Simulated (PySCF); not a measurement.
Compounds:

A. `CC#C[C@@H](F)/C=C/[C@@H](C)F`
B. `C([C@H]1C/C(=C\F)[SiH2]1)(F)(F)F`
C. `FC(F)=C(F)[C@@H]1C[C@H](F)[SiH2]1`

Spectrum 1. ¹H NMR (300 MHz, computed): δ 6.60 (m, 1H), 5.28 (m, 1H), 5.17 (m, 1H), 3.29 (m, 1H), 3.27 (m, 1H), 2.46 (m, 1H). ¹³C{¹H} NMR (computed): δ 162.5 (CH), 138.8 (C), 116.0 (C), 29.5 (CH), 29.3 (CH2).

Spectrum 2. ¹H NMR (300 MHz, computed): δ 6.02 (m, 1H), 5.96 (m, 1H), 5.94 (m, 1H), 5.49 (m, 1H), 2.08 (s, 3H), 1.44 (m, 3H). ¹³C{¹H} NMR (computed): δ 136.6 (CH), 132.7 (CH), 94.1 (C), 92.9 (CH), 85.0 (CH), 81.1 (C), 24.3 (CH3), 4.8 (CH3).

Spectrum 3. ¹H NMR (300 MHz, computed): δ 5.37 (m, 1H), 5.08 (m, 1H), 4.92 (m, 1H), 3.10 (m, 1H), 3.04 (m, 1H), 2.41 (m, 1H). ¹³C{¹H} NMR (computed): δ 165.1 (C), 138.2 (C), 86.8 (CH), 37.7 (CH2), 18.5 (CH).

How the numbers were obtained: shielding tensors at PBE0/pcSseg-1 (GIAO), geometry from GFN2-xTB, in PySCF 2.14 (single conformer, no relativistic terms, isolated molecule, equivalent nuclei averaged).

Scale: ¹H (σ = 31.72 ppm) and ¹³C (σ = 186.93 ppm) vs TMS (reference shieldings calculated alike). Splittings of carbon signals by F and P are missing where no couplings were computed. Where no couplings were computed, multiplicities follow the n + 1 count of equivalent neighbours, and m marks all less simple cases (inequivalent or close neighbours, rings, F or P nearby). Shifts are as computed. Against solution values, carbons near 30 ppm lie about +3 ppm off and those near 130 ppm about +5 ppm. Of 1309 compounds with measured shifts, 239 miss one by over three times the rms of a fit or turn the order of signals round; such compounds aren't used in these exercises.

**Question.** Match each spectrum to its structure.

**Answer.** 1–B, 2–A, 3–C.

- Spectrum 1 (B): 5 ¹³C signals; δC 162.5 is an alkene CH; δC 138.8 is a CF3 carbon.
- Spectrum 2 (A): 8 ¹³C signals; δC 136.6 is an alkene CH; δC 132.7 is an alkene CH.
- Spectrum 3 (C): 5 ¹³C signals; δC 138.2 is a fully substituted alkene carbon; δC 86.8 is an sp3 CH bonded to F and Si.

Cost: 3 timed runs behind this (PBE0/pcSseg-1 NMR shielding; inputs of 16 to 20 atoms) took 70 to 80 s of wall time each, on one thread of Arm Neoverse N1. The hosts were shared with other jobs, which can slow a run.
